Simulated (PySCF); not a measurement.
PySCF input file for CH8ClNSi2, SMILES C[Si@@H](Cl)N[SiH3], M06-2X/def2-TZVP. The structure is a stationary point at PBE-D3(BJ)/def2-SVP. The structure was generated by enumeration; whether it is a known compound was not checked. One conformer was computed; it need not be the lowest.

```python
import numpy as np
from pyscf import gto, scf, dft, lo
from pyscf.data import radii
from pyscf.prop.polarizability import rks as pol

mol = gto.M(
    atom='''
    C     1.31768352   -0.95259765    1.38322434
    Si    0.70437831    0.52921836    0.41839470
    Cl    1.43181480    0.33026624   -1.54674404
    N    -1.03490688    0.64678472    0.45638240
    Si   -2.23673914   -0.60880090    0.18249417
    H     0.94235601   -1.89739556    0.94278905
    H     0.98078487   -0.89582952    2.43802535
    H     2.42519427   -0.98412218    1.36262320
    H     1.24020601    1.83078336    0.93566014
    H    -1.38438650    1.60662686    0.35615254
    H    -1.56527020   -1.92890740    0.42788214
    H    -2.80164064   -0.60137313   -1.21479587
    H    -3.38679653   -0.44206018    1.13984493
    ''',
    basis='def2-TZVP',
    charge=0,
    spin=0,
    max_memory=1600,
    verbose=4,
)
mf = dft.RKS(mol, xc='m06-2x').density_fit(auxbasis='def2-universal-jkfit')
mf.grids.level = 4
mf.conv_tol = 1e-10
mf.max_cycle = 100
mf.kernel()
mf.analyze()

# [left out here: the lines that compute and print the populations, bond orders and multipoles]
```

Log of the run:

```
PySCF version 2.14.0

[INPUT] verbose = 4
[INPUT] num. atoms = 13
[INPUT] num. electrons = 66
[INPUT] charge = 0
[INPUT] spin (= nelec alpha-beta = 2S) = 0
[INPUT] symmetry False subgroup None
[INPUT] Mole.unit = angstrom
[INPUT] Symbol           X                Y                Z      unit          X                Y                Z       unit  Magmom
[INPUT]  1 C      1.317683520000  -0.952597650000   1.383224340000 AA    2.490060971653  -1.800148665404   2.613915171432 Bohr   0.0
[INPUT]  2 Si     0.704378310000   0.529218360000   0.418394700000 AA    1.331082093984   1.000077760491   0.790651394970 Bohr   0.0
[INPUT]  3 Cl     1.431814800000   0.330266240000  -1.546744040000 AA    2.705737833099   0.624112741790  -2.922922620403 Bohr   0.0
[INPUT]  4 N     -1.034906880000   0.646784720000   0.456382400000 AA   -1.955690567628   1.222245982353   0.862437744072 Bohr   0.0
[INPUT]  5 Si    -2.236739140000  -0.608800900000   0.182494170000 AA   -4.226824386695  -1.150466965389   0.344864000630 Bohr   0.0
[INPUT]  6 H      0.942356010000  -1.897395560000   0.942789050000 AA    1.780794770738  -3.585557958366   1.781613097739 Bohr   0.0
[INPUT]  7 H      0.980784870000  -0.895829520000   2.438025350000 AA    1.853414791417  -1.692872447101   4.607200196247 Bohr   0.0
[INPUT]  8 H      2.425194270000  -0.984122180000   1.362623200000 AA    4.582952969164  -1.859721393310   2.574984658978 Bohr   0.0
[INPUT]  9 H      1.240206010000   1.830783360000   0.935660140000 AA    2.343649696940   3.459679143811   1.768141410272 Bohr   0.0
[INPUT] 10 H     -1.384386500000   1.606626860000   0.356152540000 AA   -2.616111335545   3.036084749770   0.673030759168 Bohr   0.0
[INPUT] 11 H     -1.565270200000  -1.928907400000   0.427882140000 AA   -2.957931988943  -3.645106705647   0.808580058193 Bohr   0.0
[INPUT] 12 H     -2.801640640000  -0.601373130000  -1.214795870000 AA   -5.294333509051  -1.136430514372  -2.295631491553 Bohr   0.0
[...]
MO #197 energy= 4.19214047966246   occ= 0
MO #198 energy= 4.20270713401716   occ= 0
MO #199 energy= 4.26793379833648   occ= 0
MO #200 energy= 4.33129100936964   occ= 0
MO #201 energy= 4.37761638545512   occ= 0
MO #202 energy= 4.75201311412719   occ= 0
MO #203 energy= 4.84026876244387   occ= 0
MO #204 energy= 4.89747605972735   occ= 0
MO #205 energy= 5.07854871232184   occ= 0
MO #206 energy= 5.13584285427798   occ= 0
MO #207 energy= 5.42570137526289   occ= 0
MO #208 energy= 6.24356308159434   occ= 0
MO #209 energy= 6.29338491358155   occ= 0
MO #210 energy= 6.32327040978535   occ= 0
MO #211 energy= 6.49206693417729   occ= 0
MO #212 energy= 6.65980132696164   occ= 0
MO #213 energy= 6.75019221720389   occ= 0
MO #214 energy= 10.8504587704114   occ= 0
MO #215 energy= 10.8590702397136   occ= 0
MO #216 energy= 11.0097588531525   occ= 0
MO #217 energy= 11.0951788001053   occ= 0
MO #218 energy= 11.6508683835147   occ= 0
MO #219 energy= 22.2621546161478   occ= 0
MO #220 energy= 25.1367698589853   occ= 0
MO #221 energy= 32.0146635913802   occ= 0
 ** Mulliken pop on meta-lowdin orthogonal AOs  **
 ** Mulliken pop  **
pop of  0 C 1s            1.99995
pop of  0 C 2s            1.08199
pop of  0 C 3s            0.00136
pop of  0 C 4s            0.00268
pop of  0 C 5s            0.00019
pop of  0 C 2px           1.14918
pop of  0 C 2py           1.19707
pop of  0 C 2pz           1.15600
pop of  0 C 3px           0.00136
pop of  0 C 3py           0.00190
pop of  0 C 3pz           0.00166
pop of  0 C 4px           0.00032
pop of  0 C 4py           0.00064
pop of  0 C 4pz           0.00039
pop of  0 C 3dxy          0.00079
pop of  0 C 3dyz          0.00124
pop of  0 C 3dz^2         0.00081
pop of  0 C 3dxz          0.00093
pop of  0 C 3dx2-y2       0.00109
pop of  0 C 4dxy          0.00024
pop of  0 C 4dyz          0.00015
pop of  0 C 4dz^2         0.00047
pop of  0 C 4dxz          0.00014
pop of  0 C 4dx2-y2       0.00050
pop of  0 C 4f-3          0.00006
pop of  0 C 4f-2          0.00006
pop of  0 C 4f-1          0.00006
pop of  0 C 4f+0          0.00059
pop of  0 C 4f+1          0.00039
pop of  0 C 4f+2          0.00029
pop of  0 C 4f+3          0.00068
pop of  1 Si 1s           1.99999
pop of  1 Si 2s           1.99969
pop of  1 Si 3s           0.97042
pop of  1 Si 4s           0.00435
pop of  1 Si 5s           0.00026
pop of  1 Si 2px          1.99993
pop of  1 Si 2py          1.99994
pop of  1 Si 2pz          1.99992
pop of  1 Si 3px          0.58945
pop of  1 Si 3py          0.79042
pop of  1 Si 3pz          0.60351
pop of  1 Si 4px          0.00744
pop of  1 Si 4py          0.00749
pop of  1 Si 4pz          0.01212
pop of  1 Si 5px          0.00142
pop of  1 Si 5py          0.00082
pop of  1 Si 5pz          0.00054
pop of  1 Si 6px          0.00011
pop of  1 Si 6py          0.00006
pop of  1 Si 6pz          0.00002
pop of  1 Si 3dxy         0.00621
pop of  1 Si 3dyz         0.01058
pop of  1 Si 3dz^2        0.00949
pop of  1 Si 3dxz         0.02002
pop of  1 Si 3dx2-y2      0.00992
pop of  1 Si 4dxy         0.00200
pop of  1 Si 4dyz         0.00135
pop of  1 Si 4dz^2        0.00229
pop of  1 Si 4dxz         0.00145
pop of  1 Si 4dx2-y2      0.00231
pop of  1 Si 4f-3         0.00014
pop of  1 Si 4f-2         0.00027
pop of  1 Si 4f-1         0.00063
pop of  1 Si 4f+0         0.00128
pop of  1 Si 4f+1         0.00088
pop of  1 Si 4f+2         0.00100
pop of  1 Si 4f+3         0.00071
pop of  2 Cl 1s           1.99999
pop of  2 Cl 2s           1.99975
pop of  2 Cl 3s           1.86808
pop of  2 Cl 4s           0.00167
pop of  2 Cl 5s           0.00024
pop of  2 Cl 2px          1.99998
pop of  2 Cl 2py          1.99998
pop of  2 Cl 2pz          1.99997
pop of  2 Cl 3px          1.89174
pop of  2 Cl 3py          1.93811
pop of  2 Cl 3pz          1.62901
pop of  2 Cl 4px          0.00127
pop of  2 Cl 4py          0.00193
pop of  2 Cl 4pz          0.00156
pop of  2 Cl 5px          0.00019
pop of  2 Cl 5py          0.00007
pop of  2 Cl 5pz          0.00062
pop of  2 Cl 6px          0.00012
pop of  2 Cl 6py          0.00012
pop of  2 Cl 6pz          0.00014
pop of  2 Cl 3dxy         0.00049
pop of  2 Cl 3dyz         0.00268
pop of  2 Cl 3dz^2        0.00892
pop of  2 Cl 3dxz         0.00545
pop of  2 Cl 3dx2-y2      0.00050
pop of  2 Cl 4dxy         0.00010
pop of  2 Cl 4dyz         0.00025
pop of  2 Cl 4dz^2        0.00049
pop of  2 Cl 4dxz         0.00035
pop of  2 Cl 4dx2-y2      0.00005
pop of  2 Cl 4f-3         0.00001
pop of  2 Cl 4f-2         0.00010
pop of  2 Cl 4f-1         0.00023
pop of  2 Cl 4f+0         0.00058
pop of  2 Cl 4f+1         0.00059
pop of  2 Cl 4f+2         0.00011
pop of  2 Cl 4f+3         0.00001
pop of  3 N 1s            1.99997
pop of  3 N 2s            1.36365
pop of  3 N 3s            0.00115
pop of  3 N 4s            0.00212
pop of  3 N 5s            0.00016
pop of  3 N 2px           1.38616
pop of  3 N 2py           1.29582
pop of  3 N 2pz           1.72684
pop of  3 N 3px           0.00127
pop of  3 N 3py           0.00108
pop of  3 N 3pz           0.02352
pop of  3 N 4px           0.00221
pop of  3 N 4py           0.00103
pop of  3 N 4pz           0.00034
pop of  3 N 3dxy          0.00054
pop of  3 N 3dyz          0.00044
pop of  3 N 3dz^2         0.00261
pop of  3 N 3dxz          0.00044
pop of  3 N 3dx2-y2       0.00064
pop of  3 N 4dxy          0.00025
pop of  3 N 4dyz          0.00011
pop of  3 N 4dz^2         0.00030
pop of  3 N 4dxz          0.00015
pop of  3 N 4dx2-y2       0.00022
pop of  3 N 4f-3          0.00018
pop of  3 N 4f-2          0.00004
pop of  3 N 4f-1          0.00038
pop of  3 N 4f+0          0.00048
pop of  3 N 4f+1          0.00046
pop of  3 N 4f+2          0.00003
pop of  3 N 4f+3          0.00054
pop of  4 Si 1s           1.99999
pop of  4 Si 2s           1.99969
pop of  4 Si 3s           1.04018
pop of  4 Si 4s           0.00330
pop of  4 Si 5s           0.00022
pop of  4 Si 2px          1.99993
pop of  4 Si 2py          1.99993
pop of  4 Si 2pz          1.99994
pop of  4 Si 3px          0.72608
pop of  4 Si 3py          0.67527
pop of  4 Si 3pz          0.84223
pop of  4 Si 4px          0.00810
pop of  4 Si 4py          0.00912
pop of  4 Si 4pz          0.01018
pop of  4 Si 5px          0.00078
pop of  4 Si 5py          0.00076
pop of  4 Si 5pz          0.00052
pop of  4 Si 6px          0.00005
pop of  4 Si 6py          0.00005
pop of  4 Si 6pz          0.00002
pop of  4 Si 3dxy         0.00945
pop of  4 Si 3dyz         0.00847
pop of  4 Si 3dz^2        0.00984
pop of  4 Si 3dxz         0.01408
pop of  4 Si 3dx2-y2      0.00490
pop of  4 Si 4dxy         0.00142
pop of  4 Si 4dyz         0.00016
pop of  4 Si 4dz^2        0.00132
pop of  4 Si 4dxz         0.00218
pop of  4 Si 4dx2-y2      0.00189
pop of  4 Si 4f-3         0.00018
pop of  4 Si 4f-2         0.00021
pop of  4 Si 4f-1         0.00011
pop of  4 Si 4f+0         0.00049
pop of  4 Si 4f+1         0.00094
pop of  4 Si 4f+2         0.00023
pop of  4 Si 4f+3         0.00055
pop of  5 H 1s            0.85990
pop of  5 H 2s            0.00342
pop of  5 H 3s            0.00227
pop of  5 H 2px           0.00008
pop of  5 H 2py           0.00055
pop of  5 H 2pz           0.00010
pop of  6 H 1s            0.86181
pop of  6 H 2s            0.00341
pop of  6 H 3s            0.00221
pop of  6 H 2px           0.00007
pop of  6 H 2py           0.00005
pop of  6 H 2pz           0.00061
pop of  7 H 1s            0.85781
pop of  7 H 2s            0.00374
pop of  7 H 3s            0.00224
pop of  7 H 2px           0.00062
pop of  7 H 2py           0.00006
pop of  7 H 2pz           0.00002
pop of  8 H 1s            1.10266
pop of  8 H 2s            0.00363
pop of  8 H 3s            0.00091
pop of  8 H 2px           0.00076
pop of  8 H 2py           0.00353
pop of  8 H 2pz           0.00058
pop of  9 H 1s            0.74802
pop of  9 H 2s            0.00459
pop of  9 H 3s            0.00331
pop of  9 H 2px           0.00032
pop of  9 H 2py           0.00060
pop of  9 H 2pz           0.00144
pop of  10 H 1s           1.09734
pop of  10 H 2s           0.00249
pop of  10 H 3s           0.00063
pop of  10 H 2px          0.00089
pop of  10 H 2py          0.00337
pop of  10 H 2pz          0.00018
pop of  11 H 1s           1.10445
pop of  11 H 2s           0.00322
pop of  11 H 3s           0.00134
pop of  11 H 2px          0.00065
pop of  11 H 2py          0.00013
pop of  11 H 2pz          0.00419
pop of  12 H 1s           1.10001
pop of  12 H 2s           0.00304
pop of  12 H 3s           0.00104
pop of  12 H 2px          0.00259
pop of  12 H 2py          0.00022
pop of  12 H 2pz          0.00190
 [note: PySCF takes these on meta-Lowdin orbitals]
 ** Mulliken atomic charges  **
charge of    0C =     -0.60319
charge of    1Si =      0.94155
charge of    2Cl =     -0.35548
charge of    3N =     -0.81311
charge of    4Si =      0.62722
charge of    5H =      0.13369
charge of    6H =      0.13185
charge of    7H =      0.13549
charge of    8H =     -0.11207
charge of    9H =      0.24172
charge of   10H =     -0.10489
charge of   11H =     -0.11399
charge of   12H =     -0.10880
Dipole moment(X, Y, Z, Debye): -0.84861,  0.29096,  1.67816
Mulliken charges [-0.578   0.5247 -0.2688 -0.6037  0.2732  0.1706  0.1642  0.1662 -0.0175
  0.2525 -0.0272 -0.0258 -0.0304] spin [0. 0. 0. 0. 0. 0. 0. 0. 0. 0. 0. 0. 0.]
lowdin charges [-0.464  -0.0976  0.1609 -0.2356  0.188   0.1367  0.1373  0.1385 -0.0292
  0.1875 -0.0346 -0.0444 -0.0435] spin [0. 0. 0. 0. 0. 0. 0. 0. 0. 0. 0. 0. 0.]
meta_lowdin charges [-0.6032  0.9415 -0.3555 -0.8131  0.6272  0.1337  0.1318  0.1355 -0.1121
  0.2417 -0.1049 -0.114  -0.1088] spin [0. 0. 0. 0. 0. 0. 0. 0. 0. 0. 0. 0. 0.]
IAO charges [-0.7362  1.0989 -0.3749 -0.9592  0.784   0.1609  0.1594  0.1638 -0.142
  0.272  -0.1368 -0.1485 -0.1414] spin [0. 0. 0. 0. 0. 0. 0. 0. 0. 0. 0. 0. 0.]
bond order C1-Si2: Mayer 1.002, Wiberg (Lowdin) 1.224
bond order Si2-Cl3: Mayer 1.124, Wiberg (Lowdin) 1.711
bond order Si2-N4: Mayer 1.118, Wiberg (Lowdin) 1.416
bond order Si2-Si5: Mayer 0.053, Wiberg (Lowdin) 0.200
bond order N4-Si5: Mayer 1.053, Wiberg (Lowdin) 1.397
bond order C1-H6: Mayer 0.935, Wiberg (Lowdin) 0.896
bond order C1-H7: Mayer 0.935, Wiberg (Lowdin) 0.897
bond order C1-H8: Mayer 0.941, Wiberg (Lowdin) 0.896
bond order Si2-H9: Mayer 0.964, Wiberg (Lowdin) 0.907
bond order Si2-H10: Mayer 0.020, Wiberg (Lowdin) 0.100
bond order N4-H10: Mayer 0.886, Wiberg (Lowdin) 0.877
bond order Si5-H11: Mayer 0.961, Wiberg (Lowdin) 0.951
bond order Si5-H12: Mayer 0.956, Wiberg (Lowdin) 0.967
bond order Si5-H13: Mayer 0.961, Wiberg (Lowdin) 0.965
dipole / D [-0.8486  0.291   1.6782] traceless quadrupole (Buckingham) / D A [[ 0.0237 -3.3893  4.387 ]
 [-3.3893  3.6458  0.305 ]
 [ 4.387   0.305  -3.6694]]
ESP charges [-0.7392  0.5683 -0.2268 -0.6643  0.345   0.212   0.2181  0.2022 -0.0851
  0.3495 -0.0425 -0.0681 -0.0691]
Isotropic polarizability 81.0576590885
Polarizability anisotropy 12.8943399248
```

The run converged.

Cost: about 7 core-minutes (a rough figure).
